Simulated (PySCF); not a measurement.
**Magnetisability: `C[c-]12->[Fe+]345(<-[C-]#[O+])(<-[C-]#[O+])([N]=C=S)<-[cH]([cH]->3[cH]->41)[cH]->52`, C₉H₇FeNO₂S**

Geometry (Å), atoms numbered from 1 in this order:
```xyz
21

Fe   -0.052    0.696   -0.813
C     0.226   -0.618    1.276
C     0.367   -2.092    1.430
C     1.269    0.324    1.147
C     0.698    1.628    1.131
C    -0.708    1.488    1.280
C    -1.003    0.110    1.324
H    -0.270   -2.616    0.720
H     0.065   -2.389    2.436
H     1.397   -2.401    1.269
H     2.322    0.100    1.182
H     1.248    2.552    1.209
H    -1.410    2.292    1.431
H    -1.971   -0.324    1.514
C     1.205    1.157   -1.946
O     1.983    1.478   -2.719
C    -1.110    1.723   -1.765
O    -1.751    2.392   -2.434
N    -0.511   -0.938   -1.655
C    -0.799   -1.709   -2.504
S    -1.195   -2.853   -3.510
```

Computed with GIAO BP86/def2-SVP (def2-TZVP on Fe) magnetisability, rotational g tensor and spin-rotation constants, non-relativistic, gas phase in PySCF 2.14.0. Geometry: GFN2-xTB.

The gap is small, so the large paramagnetic part is uncertain.

Q: What are the magnetisability and the molar susceptibility?

A: Isotropic -1787 × 10⁻³⁰ J/T², or -107.6 × 10⁻⁶ cm³/mol; principal values -2289, -1680, -1391 × 10⁻³⁰ J/T², anisotropy 794 × 10⁻³⁰ J/T² (root of half the summed squared differences of the principal values). The susceptibility is in cgs units.

Q: Split it along the inertial axes a, b, c into diamagnetic and paramagnetic parts about the centre of mass, with the quadrupole moment.

A: 
```csv
axis,χ (10⁻⁶ cm³/mol),diamagnetic (10⁻⁶ cm³/mol),paramagnetic (10⁻⁶ cm³/mol),summed x² of all electrons (Å²),quadrupole Θ (D Å)
a,-136.2,-1885.1,1748.9,487.5,-10.62
b,-102.7,-2642.9,2540.2,308.9,+5.99
c,-83.9,-3378.5,3294.6,135.5,+4.63
```
Anisotropies 2χaa − χbb − χcc = -85.8 and 2χbb − χaa − χcc = +14.6 × 10⁻⁶ cm³/mol. Θ is traceless in Buckingham's convention.

Q: And the rotational g tensor?

A: 
```csv
axis,rotational constant (GHz),g,nuclear part,electronic part
a,0.6690,-0.0083,0.5414,-0.5497
b,0.4506,-0.0148,0.5230,-0.5377
c,0.3504,-0.0144,0.5279,-0.5423
```
Asymmetric top; isotopes 12C, 56Fe, 1H, 14N, 16O, 32S; no vibrational averaging.

The PySCF run behind this (21 atoms in its input) took 25 min on one thread of Intel Xeon at 2.5 GHz, with a peak memory of 1.8 GiB. The host was shared with other jobs, which can slow a run.
